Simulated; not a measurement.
Reactions of Cl$_{2}$Sn (`[Cl][Sn][Cl]`).

Computed with an electronic-structure code on PBE0-D4/def2-TZVP structures; ΔE is electronic, products minus reactants. CCSD(T)/CBS is the MP2 limit (def2-TZVPP, def2-QZVPP) plus CCSD(T) − MP2 in def2-TZVPP, frozen cores. This one scheme is used for every species, atoms too. Double bonds are as drawn, so ΔE can hold a change between cis and trans. Functionals use def2-TZVPP. Open shells (•) are unrestricted, without spin–orbit coupling. Spin–orbit coupling would lower the free atoms: a little for Cl; strongly for Sn. Elements past krypton have def2 core potentials. For Br, Ga, Sn outer-core shells are correlated without core-valence functions, so the limit isn't a true one: a few kJ/mol of doubt a bond, and 10 to 20 or more in all where bonds break to atoms. Scalar relativity is left out up to krypton. One conformer a species, not always the lowest. Close contacts that the SMILES don't draw, and that count in the energies: Br···B 2.28 Å in `BC(F)Br`; Cl···B 2.15 Å in `BC(F)Cl`.

```csv
reaction,r2SCAN-D4 (eV),PBE-D4 (eV),CCSD(T)/CBS(def2) (eV)
`[Cl][Sn][Cl]` + H₂O → `[OH][Sn][Cl]` + HCl,0.71,0.72,0.71
`[Cl][Sn][Cl]` + H₂S → `[SH][Sn][Cl]` + HCl,0.32,0.29,0.32
`[Cl][Sn][Cl]` + `CC/C(F)=C\F` → `C[CH2][Sn][Cl]` + `F/C=C(\F)Cl`,2.34,2.23,2.32
`[Cl][Sn][Cl]` + `BC(F)Br` → `[Cl][Sn][Br]` + `BC(F)Cl`,0.03,0.04,0.04
`[Cl][Sn][Cl]` + CH₃OH → `C[O][Sn][Cl]` + HCl,0.59,0.58,0.55
`[Cl][Sn][Cl]` + `OB([SiH3])Cl` → `[OH][Sn][Cl]` + `[SiH3]B(Cl)Cl`,1.26,1.23,1.23
`[Cl][Sn][Cl]` + H–F → `[F][Sn][Cl]` + HCl,0.25,0.27,0.31
`[Cl][Sn][Cl]` + `C[S][SnH2][Cl]` → `C[S][Sn][Cl]` + `[Cl][SnH2][Cl]`,0.03,0.03,0.06
`[Cl][Sn][Cl]` → 2 Cl• + Sn•,8.25,8.45,8.25
`[Cl][Sn][Cl]` + `[F][GaH][SiH3]` → `[F][Sn][Cl]` + `[SiH3][GaH][Cl]`,-0.05,-0.05,-0.07
```

Largest T1 diagnostic: 0.017, for `C[O][Sn][Cl]`.

Wall times of runs on species here (2 to 12 atoms): PBE-D4/def2-TZVPP single point (23 runs), 0.2 to 5 s each on 2 to 4 threads; r2SCAN-D4/def2-TZVPP single point (23 runs), 0.45 to 8.5 s each on 2 to 4 threads; CCSD(T)/def2-QZVPP single point (8 runs), 0.75 to 87 s each on 2 to 4 threads, plus one NVIDIA H100 GPU for 2 of the runs; PBE0-D4/def2-TZVP vibrational analysis (22 runs), 0.8 s to 5.9 min each on 2 to 4 threads. They ran on various AMD EPYC, Arm Neoverse and Intel Xeon processors (where recorded). Some hosts and some GPUs were shared, and the program was a development build.
